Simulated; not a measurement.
System: SF4, charge 0, singlet. SF4 (tetrafluoro-λ4-sulfane, SMILES FS(F)(F)F).
B3LYP-D3(BJ)/def2-TZVP minimum from the program:
```xyz
5

F      0.5819     1.5844    -0.0193
S     -0.2940     0.1727    -0.1656
F     -1.0147    -1.3301    -0.2245
F     -0.0185    -0.0852     1.3537
F      0.9739    -0.4761    -0.8154
```
Charge 0, spin multiplicity 1.

Total energies in hartree. Open shells are spin-unrestricted; no spin-orbit coupling. Cores are frozen in correlated methods. No relativity.

```tsv
species	HF/cc-pV(T+d)Z	CCSD(T)/cc-pV(T+d)Z	HF/cc-pV(Q+d)Z	CCSD(T)/cc-pV(Q+d)Z	CCSD(T)/cc-pV(D+d)Z	CCSDT(Q)/cc-pV(D+d)Z
1: SF4 (SMILES S(F)(F)(F)F)	-795.36872	-796.62651	-795.41135	-796.78351	-796.11996	-796.12348
2: F (doublet)	-99.40552	-99.62036	-99.41377	-99.65026	-99.52757	-99.52776
3: S (triplet)	-397.50938	-397.65444	-397.51264	-397.66785	-397.60412	-397.60456
```

### Question
Work out the enthalpy of formation at 298 K (by atomisation, with harmonic B3LYP-D3(BJ) thermal terms and the atoms' measured values of the G2/97 table; no spin-orbit terms) in kcal/mol: take Hartree-Fock from cc-pV(Q+d)Z, extrapolate the CCSD(T) correlation energy as X^-3 (X = 3, 4), and add CCSDT(Q) - CCSD(T) in cc-pV(D+d)Z. The further terms named in the bracket sum to +0.23116 hartree. 1 hartree = 627.51 kcal/mol.

### Answer

Species 1: correlation (64·(-1.37216) - 27·(-1.25779))/37 = -1.45562; step -0.00352; E1 = -795.41135 + (-1.45562) + (-0.00352) = -796.87049
Species 2: correlation (64·(-0.23649) - 27·(-0.21484))/37 = -0.25229; step -0.00019; E2 = -99.41377 + (-0.25229) + (-0.00019) = -99.66625
Species 3: correlation (64·(-0.15521) - 27·(-0.14506))/37 = -0.16262; step -0.00044; E3 = -397.51264 + (-0.16262) + (-0.00044) = -397.67570
+1·E1 -4·E2 -1·E3 +0.23116 = -0.29863 hartree = -187.4 kcal/mol. Measured: -182.4 kcal/mol, -763.2 kJ/mol (CRC Handbook, as tabulated in the package chemicals); atomic spin-orbit terms, which the calculations lack, would raise the computed values. The composite differs from it by -5.0 kcal/mol; core, relativistic and spin-orbit terms are not in it. Part of the gap may also come from the tabulated value, which was not checked at its source.
